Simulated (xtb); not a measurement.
CH₂N, charge -1, singlet, from a rough starting geometry (a state made from the parent by changing its charge); GFN2-xTB (xtb 6.7.1).

The xtb input:
```
$ xtb mol.xyz --gfn 2 --chrg -1 --opt vtight --json

# file mol.xyz
4

C      0.02917293     0.05559876    -0.01878570
N      1.28810862    -0.30402311     0.01374520
H     -0.83731336    -0.77417759     0.00063020
H     -0.46424848     1.08973153    -0.04798656
```

Q: What does xtb print? Leave out banner, timings and long lists.

A: 
```
   ID    Z sym.   atoms
    1    6 C      1
    2    7 N      2
    3    1 H      3, 4

           -------------------------------------------------
          |                Calculation Setup                |
           -------------------------------------------------

           -------------------------------------------------
          |                 G F N 2 - x T B                 |
           -------------------------------------------------

          ...................................................
          :                      SETUP                      :
          :.................................................:
          :  # basis functions                  10          :
          :  # atomic orbitals                  10          :
          :  # shells                            6          :
          :  # electrons                        12          :
          :  max. iterations                   250          :
          :  Hamiltonian                  GFN2-xTB          :
          :  restarted?                      false          :
          :  GBSA solvation                  false          :
          :  PC potential                    false          :
          :  electronic temp.          300.0000000     K    :
          :  accuracy                    1.0000000          :
          :  -> integral cutoff          0.2500000E+02      :
          :  -> integral neglect         0.1000000E-07      :
          :  -> SCF convergence          0.1000000E-05 Eh   :
          :  -> wf. convergence          0.1000000E-03 e    :
          :  Broyden damping             0.4000000          :
          :  net charge                         -1          :
          :  unpaired electrons                  0          :
          ...................................................

 iter      E             dE          RMSdq      gap      omega  full diag
   1     -6.1634567 -0.616346E+01  0.656E+00    3.00       0.0  T
   2     -6.1727009 -0.924424E-02  0.398E+00    2.07       1.0  T
   3     -6.1667735  0.592742E-02  0.350E+00    2.38       1.0  T
   4     -6.1884787 -0.217053E-01  0.856E-01    1.84       1.0  T
   5     -6.1887726 -0.293814E-03  0.226E-01    1.79       1.0  T
   6     -6.1888548 -0.822430E-04  0.301E-02    1.79       1.7  T
   7     -6.1888558 -0.991400E-06  0.183E-03    1.79      27.3  T
   8     -6.1888558  0.661277E-08  0.167E-03    1.79      29.9  T
   9     -6.1888558 -0.705758E-08  0.886E-05    1.79     564.3  T
  10     -6.1888558  0.520117E-11  0.607E-05    1.79     823.1  T

   *** convergence criteria satisfied after 10 iterations ***

         :::::::::::::::::::::::::::::::::::::::::::::::::::::
         ::                     SUMMARY                     ::
         :::::::::::::::::::::::::::::::::::::::::::::::::::::
         :: total energy              -6.139061110484 Eh    ::
         :: gradient norm              0.166922075882 Eh/a0 ::
         :: HOMO-LUMO gap              1.790183993181 eV    ::
         ::.................................................::
         :: SCC energy                -6.188855783911 Eh    ::
         :: -> isotropic ES            0.173586082712 Eh    ::
         :: -> anisotropic ES          0.010505434441 Eh    ::
         :: -> anisotropic XC          0.014151782384 Eh    ::
         :: -> dispersion             -0.001535031672 Eh    ::
         :: repulsion energy           0.049794673427 Eh    ::
         :: add. restraining           0.000000000000 Eh    ::
         :: total charge              -1.000000000000 e     ::
         :::::::::::::::::::::::::::::::::::::::::::::::::::::

      -----------------------------------------------------------
     |                   =====================                   |
     |                        A N C O P T                        |
     |                   =====================                   |
     |               Approximate Normal Coordinate               |
     |                Rational Function Optimizer                |
      -----------------------------------------------------------
      -----------------------------------------------------------
     |                   =====================                   |
     |                        A N C O P T                        |
     |                   =====================                   |
     |               Approximate Normal Coordinate               |
     |                Rational Function Optimizer                |
      -----------------------------------------------------------

          ...................................................
          :                      SETUP                      :
          :.................................................:
          :   optimization level         verytight          :
          :   max. optcycles                   200          :
          :   ANC micro-cycles                  20          :
          :   degrees of freedom                 6          :
          :.................................................:
          :   RF solver                   davidson          :
          :   write xtbopt.log                true          :
          :   linear?                        false          :
          :   energy convergence         0.1000000E-06 Eh   :
          :   grad. convergence          0.2000000E-03 Eh/α :
          :   maxmium RF displ.          1.0000000          :
          :   Hlow (freq-cutoff)         0.1000000E-01      :
          :   Hmax (freq-cutoff)         5.0000000          :
          :   S6 in model hess.         20.0000000          :
          ...................................................

generating ANC from exact Hessian ...
Using Lindh-Hessian (1995)
 Shifting diagonal of input Hessian by    9.5300088170983364E-003
 Lowest  eigenvalues of input Hessian
    0.000000    0.000000    0.000000    0.000000    0.000000    0.000000
    0.010000    0.105320    0.162176    0.407208    0.886249    1.678907
[...]
 * total energy  :    -6.1538167 Eh     change       -0.4660781E-06 Eh
 * total energy  :    -6.1538170 Eh     change       -0.2963498E-06 Eh
 * total energy  :    -6.1538173 Eh     change       -0.3217125E-06 Eh
 * total energy  :    -6.1538175 Eh     change       -0.2151587E-06 Eh
 * total energy  :    -6.1538177 Eh     change       -0.1756818E-06 Eh
 * total energy  :    -6.1538179 Eh     change       -0.2113305E-06 Eh
 * total energy  :    -6.1538181 Eh     change       -0.2328810E-06 Eh
 * total energy  :    -6.1538184 Eh     change       -0.2168562E-06 Eh
 * total energy  :    -6.1538185 Eh     change       -0.1799891E-06 Eh
 * total energy  :    -6.1538187 Eh     change       -0.1453981E-06 Eh
 * total energy  :    -6.1538188 Eh     change       -0.1203611E-06 Eh
 * total energy  :    -6.1538189 Eh     change       -0.1044732E-06 Eh
 * total energy  :    -6.1538190 Eh     change       -0.9523411E-07 Eh
   *** GEOMETRY OPTIMIZATION CONVERGED AFTER 21 ITERATIONS ***
[...]

          ...................................................
          :                      SETUP                      :
          :.................................................:
          :  # basis functions                  10          :
          :  # atomic orbitals                  10          :
          :  # shells                            6          :
          :  # electrons                        12          :
          :  max. iterations                   250          :
          :  Hamiltonian                  GFN2-xTB          :
          :  restarted?                      false          :
          :  GBSA solvation                  false          :
          :  PC potential                    false          :
          :  electronic temp.          300.0000000     K    :
          :  accuracy                    1.0000000          :
          :  -> integral cutoff          0.2500000E+02      :
          :  -> integral neglect         0.1000000E-07      :
          :  -> SCF convergence          0.1000000E-05 Eh   :
          :  -> wf. convergence          0.1000000E-03 e    :
          :  Broyden damping             0.4000000          :
          :  net charge                         -1          :
          :  unpaired electrons                  0          :
          ...................................................

 iter      E             dE          RMSdq      gap      omega  full diag
   1     -6.2366333 -0.623663E+01  0.494E-05    3.00       0.0  T
   2     -6.2366333 -0.771827E-12  0.315E-05    3.00    1584.9  T
   3     -6.2366333 -0.100009E-11  0.187E-05    3.00    2675.3  T

   *** convergence criteria satisfied after 3 iterations ***

         :::::::::::::::::::::::::::::::::::::::::::::::::::::
         ::                     SUMMARY                     ::
         :::::::::::::::::::::::::::::::::::::::::::::::::::::
         :: total energy              -6.153819011929 Eh    ::
         :: gradient norm              0.000382229279 Eh/a0 ::
         :: HOMO-LUMO gap              2.999719173818 eV    ::
         ::.................................................::
         :: SCC energy                -6.236633318117 Eh    ::
         :: -> isotropic ES            0.167219368861 Eh    ::
         :: -> anisotropic ES          0.007917938067 Eh    ::
         :: -> anisotropic XC          0.011776076348 Eh    ::
         :: -> dispersion             -0.001720596996 Eh    ::
         :: repulsion energy           0.082814306189 Eh    ::
         :: add. restraining           0.000000000000 Eh    ::
         :: total charge              -1.000000000000 e     ::
         :::::::::::::::::::::::::::::::::::::::::::::::::::::

           -------------------------------------------------
          |                Property Printout                |
           -------------------------------------------------

    * Orbital Energies and Occupations

         #    Occupation            Energy/Eh            Energy/eV
      -------------------------------------------------------------
         1        2.0000           -0.3309258              -9.0050
         2        2.0000           -0.2727178              -7.4210
         3        2.0000           -0.2272545              -6.1839
         4        2.0000           -0.1632017              -4.4409
         5        2.0000           -0.1196458              -3.2557
         6        2.0000           -0.0333881              -0.9085 (HOMO)
         7                          0.0768496               2.0912 (LUMO)
         8                          0.2765927               7.5265
         9                          0.3729431              10.1483
        10                          1.0073331              27.4109
      -------------------------------------------------------------
                  HL-Gap            0.1102377 Eh            2.9997 eV
             Fermi-level            0.0217307 Eh            0.5913 eV

     #   Z          covCN         q      C6AA      α(0)
     1   6 C        2.688     0.114    25.469     8.259
     2   7 N        0.910    -0.652    38.422     8.965
     3   1 H        0.889    -0.231    13.498     5.750
     4   1 H        0.889    -0.231    13.483     5.747

 Mol. C6AA /au·bohr⁶  :        344.569480
 Mol. C8AA /au·bohr⁸  :       6669.994536
 Mol. α(0) /au        :         28.721442

Wiberg/Mayer (AO) data.
largest (>0.10) Wiberg bond orders for each atom

 ---------------------------------------------------------------------------
     #   Z sym  total        # sym  WBO       # sym  WBO       # sym  WBO
 ---------------------------------------------------------------------------
     1   6 C    3.943 --     2 N    2.262     4 H    0.841     3 H    0.840
     2   7 N    2.456 --     1 C    2.262
     3   1 H    0.947 --     1 C    0.840
     4   1 H    0.947 --     1 C    0.841
 ---------------------------------------------------------------------------

Topologies differ in total number of bonds
Writing topology from bond orders to xtbtopo.mol

molecular dipole:
                 x           y           z       tot (Debye)
 q only:       -0.951       0.179       0.061
   full:       -1.564       0.316       0.085       4.062
molecular quadrupole (traceless):
                xx          xy          yy          xz          yz          zz
 q only:       -3.533       0.916       0.571       0.310       0.045       2.963
  q+dip:       -4.423       1.281       1.385       0.364      -0.007       3.038
   full:       -5.127       1.398       1.165       0.437       0.033       3.962

optimized geometry written to: xtbopt.xyz

           -------------------------------------------------
          | TOTAL ENERGY               -6.153819011929 Eh   |
          | GRADIENT NORM               0.000382229279 Eh/α |
          | HOMO-LUMO GAP               2.999719173818 eV   |
           -------------------------------------------------
```
